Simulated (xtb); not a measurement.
xtb input (GFN-FF):

```bash
xtb mol.xyz --gfnff --opt tight --chrg 0 --uhf 3
```
mol.xyz:
```
4

Ru    -0.00145331    -0.15386375     0.06442727
F     -1.78646671    -0.55800695    -0.22565879
F      0.01482567     1.56961481    -0.65724384
F      1.77874610    -0.25938510     0.56792486
```

Output:

```
           -------------------------------------------------
          |                Calculation Setup                |
           -------------------------------------------------

          ==================== Thresholds ====================
          CN  :   150.00000
          rep :   500.00000
          disp:  2500.00000
          HB1 :   250.00000
          HB2 :   450.00000

          Pauling EN used:
          Z : 9  EN :  3.98
          Z :44  EN :  2.20
          electric field strengths (au): 0.000

           -------------------------------------------------
          |           Force Field Initialization            |
           -------------------------------------------------

          distances ...
          ----------------------------------------
          generating topology and atomic info file ...
          pair mat ...
          computing topology distances matrix with Floyd-Warshall algo ...
          making topology EEQ charges ...
          #fragments for EEQ constrain: 1
          ----------------------------------------
          generating topology and atomic info file ...
          pair mat ...
          computing topology distances matrix with Floyd-Warshall algo ...
          making topology EEQ charges ...
          #fragments for EEQ constrain: 1
          rings ...
          # BATM   0
          # H in HB   0
          doing iterative Hueckel for 3 subsystem(s) ...

  atom   neighbors  erfCN metchar sp-hybrid imet pi  qest     coordinates
    1  Ru      3    2.76   0.00         2    2    0   0.478   -0.002746   -0.290760    0.121750
    2  F       1    0.97   0.00         0    0    0  -0.159   -3.375933   -1.054480   -0.426433
    3  F       1    0.97   0.00         0    0    0  -0.159    0.028016    2.966142   -1.242011
    4  F       1    0.97   0.00         0    0    0  -0.159    3.361343   -0.490167    1.073222

          #atoms :   4
          #bonds :   3
          #angl  :   3
          #tors  :   0
          #nmol  :   1
          #optfrag :   1
           -------------------------------------------------
          |                   G F N - F F                   |
          |          A general generic force-field          |
          |                  Version 1.0.3                  |
           -------------------------------------------------
          Number of HB bonds (bound hydrogen)     0
          Number of HB bonds (unbound hydrogen)   0
          Number of XB bonds                      0

 E+G (total)                   0 d,  0 h,  0 min,  0.000 sec
[...]
   gradient norm :     0.0000369 Eh/α   predicted    -0.3778456E-06 ( -30.80%)
   displ. norm   :     0.0014870 α      lambda       -0.1600245E-07
   maximum displ.:     0.0014589 α      in ANC's #3, #4, #5, ...

   *** GEOMETRY OPTIMIZATION CONVERGED AFTER 8 ITERATIONS ***

------------------------------------------------------------------------
 total energy gain   :        -0.0011952 Eh       -0.7500 kcal/mol
 total RMSD          :         0.2173385 a0        0.1150 Å
 total power (kW/mol):        -0.3922592 (step)-3999.8135 (real)
------------------------------------------------------------------------

 ANCopt (total)                0 d,  0 h,  0 min,  0.001 sec
 optimizer setup                ...        0 min,  0.000 sec (  6.637%)
 model hessian                  ...        0 min,  0.000 sec ( 11.597%)
 ANC generation                 ...        0 min,  0.000 sec (  8.539%)
 coordinate transformation      ...        0 min,  0.000 sec (  2.544%)
 single point calculation       ...        0 min,  0.000 sec ( 19.137%)
 optimization log               ...        0 min,  0.000 sec ( 12.919%)
 hessian update                 ...        0 min,  0.000 sec (  1.660%)
 rational function              ...        0 min,  0.000 sec ( 18.090%)

================
 final structure:
================
4
 xtb: 6.7.1 (edcfbbe)
Ru          -0.00052567155450       -0.05565338330136        0.02330370280453
F           -1.77164614408254       -0.66210921971314       -0.17799280856739
F            0.01588964457145        1.68225852969532       -0.70441107344714
F            1.76193392106559       -0.36613691668083        0.60854967921000

 Bond Distances (Angstroems)
 ---------------------------
Ru1-F2=1.8829        Ru1-F3=1.8842        Ru1-F4=1.8829        F2-Ru1=1.8829        F3-Ru1=1.8842        F4-Ru1=1.8829
 Ru F  Rav=1.8833 sigma=0.0006  Rmin=1.8829  Rmax=1.8842     3

 selected bond angles (degree)
 --------------------
F3-Ru1-F2=105.31               F4-Ru1-F2=149.39               F4-Ru1-F3=105.31

 selected dihedral angles (degree)
 ---------------------------------

           -------------------------------------------------
          |                Final Singlepoint                |
           -------------------------------------------------
         :::::::::::::::::::::::::::::::::::::::::::::::::::::
         ::                     SUMMARY                     ::
         :::::::::::::::::::::::::::::::::::::::::::::::::::::
         :: total energy              -0.507466201569 Eh    ::
         :: gradient norm              0.000036875065 Eh/a0 ::
         ::.................................................::
         :: bond energy               -0.392025285108 Eh    ::
         :: angle energy               0.002928128223 Eh    ::
         :: torsion energy             0.000000000000 Eh    ::
         :: repulsion energy           0.002216401839 Eh    ::
         :: electrostat energy        -0.119620170596 Eh    ::
         :: dispersion energy         -0.000965275926 Eh    ::
         :: HB energy                  0.000000000000 Eh    ::
         :: XB energy                  0.000000000000 Eh    ::
         :: bonded atm energy          0.000000000000 Eh    ::
         :: external energy            0.000000000000 Eh    ::
         :: add. restraining           0.000000000000 Eh    ::
         :: total charge              -0.000000000000 e     ::
         :::::::::::::::::::::::::::::::::::::::::::::::::::::

           -------------------------------------------------
          |                Property Printout                |
           -------------------------------------------------

molecular dipole:
                 x           y           z       tot (Debye)
 q only:       -0.003      -0.309       0.129       0.851
           -------------------------------------------------
          |                Geometry Summary                 |
           -------------------------------------------------

      molecular mass/u    :      158.0601496
   center of mass at/Å    :        0.0004064       0.0430253      -0.0180160
  moments of inertia/u·Å² :        0.7502636E+02   0.1253176E+03   0.2003440E+03
rotational constants/cm⁻¹ :        0.2246895E+00   0.1345192E+00   0.8414343E-01

 * 3 selected distances

     #   Z          #   Z                                           value/Å
     1  44 Ru       2   9 F                                       1.8828641
     1  44 Ru       3   9 F                                       1.8841913 (max)
     1  44 Ru       4   9 F                                       1.8828641 (min)

 * 1 distinct bonds (by element types)

   Z      Z             #   av. dist./Å        max./Å        min./Å
   9 F   44 Ru          3     1.8833065     1.8841913     1.8828641

optimized geometry written to: xtbopt.xyz

           -------------------------------------------------
          | TOTAL ENERGY               -0.507466201569 Eh   |
          | GRADIENT NORM               0.000036875065 Eh/α |
           -------------------------------------------------
########################################################################
[WARNING] Runtime exception occurred
-1- gfnff_setup: Could not read topology file.
########################################################################

------------------------------------------------------------------------
------------------------------------------------------------------------
 total:
 SCF:
Note: The following floating-point exceptions are signalling: IEEE_UNDERFLOW_FLAG IEEE_DENORMAL
normal termination of xtb
 ANC optimizer:
```
